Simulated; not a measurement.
Ionisation ladder of krypton, from Kr to Kr3+. Each ion is in the ground configuration listed by NIST, and IE = E(next ion) - E(this ion). Method: scalar-relativistic Kohn-Sham, PBE, spin-polarised, spherical densities, finite nucleus; open shells are filled with parallel spins first; Fermi nuclear charge, rms radius 4.1884 fm; computed with a radial shooting solver on a logarithmic mesh with Libxc functionals.

| species | configuration | E (hartree) | IE, Delta-SCF (eV) | -e(HOMO) (eV) | HOMO | IE, NIST (eV) | kind | error (eV) |
|---|---|---|---|---|---|---|---|---|
| Kr | [Kr] | -2790.24145 | 14.071 | 9.247 | 4p | 14.000 | exp. | +0.071 |
| Kr+ | [Ar] 3d10 4s2 4p5 | -2789.72436 | 24.377 | 19.080 | 4p down | 24.360 | exp. | +0.017 |
| Kr2+ | [Ar] 3d10 4s2 4p4 | -2788.82853 | 35.396 | 29.800 | 4p down | 35.84 | exp. | -0.442 |
| Kr3+ | [Ar] 3d10 4s2 4p3 | -2787.52774 | 51.109 | 44.718 | 4p up | 50.9 | exp. | +0.259 |

Reference values: NIST Atomic Spectra Database (exp. = measured, semi-emp. = semi-empirical, theory = theoretical value adopted there). Errors are taken from the NIST values before rounding. The ionisation energy per charge of the ion left behind rises most, in proportion, at Kr3+ ([Ar] 3d10 4s2 4p3), from 11.799 to 12.777 eV. Against the entries that are not theoretical the mean signed error is 0.0 % and the largest -1.2 %. Open shells are spherical and high-spin; term and fine-structure splittings are not resolved.

Run times: 5 timed runs behind this took 0.17 to 3.6 s of wall time each (median 0.18 s), on one thread (processor not recorded).
